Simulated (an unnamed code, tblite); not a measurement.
Removing and adding an electron: trans-[CrF2(en)2]+ (C4H16CrF2N4⁺). The state is a quartet with charge 1. Geometry: PBE-D4/def2-SVP. The unnamed code, gas phase; energy differences of separate SCF runs; the oxidised species was run as a triplet alone; the reduced species was run as a quintet alone.

Cartesian coordinates in Å:
```
Cr 0.000 -0.001 0.000
F -0.237 -1.350 1.227
F 0.236 1.349 -1.226
N -0.172 -1.445 -1.515
C 1.179 -1.659 -2.089
C 2.185 -1.685 -0.946
N 2.050 -0.423 -0.177
H -0.501 -2.288 -1.018
H -0.851 -1.225 -2.257
H 1.241 -2.590 -2.691
H 1.388 -0.802 -2.763
H 1.953 -2.519 -0.251
H 3.216 -1.838 -1.330
H 2.422 0.378 -0.712
H 2.565 -0.484 0.712
N 0.154 1.340 1.610
C -1.095 2.139 1.652
C -2.269 1.206 1.381
N -2.032 0.527 0.083
H 0.229 0.727 2.438
H 0.978 1.957 1.591
H -1.228 2.668 2.620
H -1.021 2.905 0.853
H -2.319 0.417 2.159
H -3.228 1.765 1.397
H -2.150 1.183 -0.706
H -2.694 -0.251 -0.044
```

The xTB rows come from tblite. HOMO above LUMO, or a gap near zero within one spin, warns that the state may not be the lowest or that an electron is smeared out.

Task: Estimate orbital energies and vertical ionisation energies and electron affinities at: GFN1-xTB; GFN2-xTB; PBE-D4/def2-TZVP; r2SCAN-D4/def2-TZVP; PBE0-D4/def2-TZVP.

Result: 
| level | −HOMO (eV) | vertical IE (eV) | −LUMO (eV) | vertical EA (eV) | HOMO–LUMO gap (eV) | IE − EA (eV) | remarks |
| --- | --- | --- | --- | --- | --- | --- | --- |
| GFN1-xTB | – | 17.35 | – | 9.16 | – | 8.18 | – |
| GFN2-xTB | – | 15.17 | – | 6.07 | – | 9.09 | – |
| PBE-D4/def2-TZVP | 7.95 | 11.37 | 5.67 | – | 2.28 | – | – |
| r2SCAN-D4/def2-TZVP | 8.72 | 11.87 | 5.47 | 2.70 | 3.24 | 9.17 | gap within one spin near zero (quintet) |
| PBE0-D4/def2-TZVP | 10.72 | 12.39 | 4.51 | 2.89 | 6.20 | 9.50 | – |

Run but left out: PBE-D4/def2-TZVP (neutral quintet: an occupied level 0.00 eV above an empty one).   HOMO and LUMO are the levels of the spin that leaves or enters (xTB has no such levels and no spin-polarisation term). Other spin states of the ions may lie lower, which would lower the ionisation energy or raise the affinity. Raw xTB energy differences between charge states are shifted by several eV; the methods need an empirical correction for them.

Wall-clock times with 27 atoms in the input: PBE-D4/def2-TZVP single point in the unnamed code (2 runs), 15 to 35 s each on 8 threads; r2SCAN-D4/def2-TZVP single point in the unnamed code (3 runs), 29 s to 2.3 min each on 8 threads; PBE0-D4/def2-TZVP single point in the unnamed code (3 runs), 37 to 98 s each on 8 threads. They ran on Arm Neoverse V2. Each time covers all that its run computed. The hosts were shared, so the times are rough. The unnamed code was a development build.
